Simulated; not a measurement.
Values are calculated unless marked as measured or tabulated.
Mn2+, configuration [Ar] 3d4.5 4p0.5 (fractional occupations, a model configuration). Code: a radial shooting solver on a logarithmic mesh with Libxc functionals. Model: Dirac Kohn-Sham, LDA (Slater exchange, Perdew-Wang correlation), spin-unpolarised, spherical densities, finite nucleus; open shells fill j = l - 1/2 first; Fermi nuclear charge, rms radius 3.7057 fm.

X-ray form factor f0, the Fourier transform of the density (f0(0) = 23):

sin(theta)/lambda (1/angstrom),f0 (electrons)
0.05,22.642
0.1,21.683
0.15,20.359
0.2,18.865
0.25,17.321
0.3,15.804
0.4,13.054
0.5,10.870
0.6,9.275
0.8,7.384
1,6.356
1.25,5.386
1.5,4.477
2,2.961

Run time: the calculation behind this needed 0.12 s on one thread (processor not recorded).
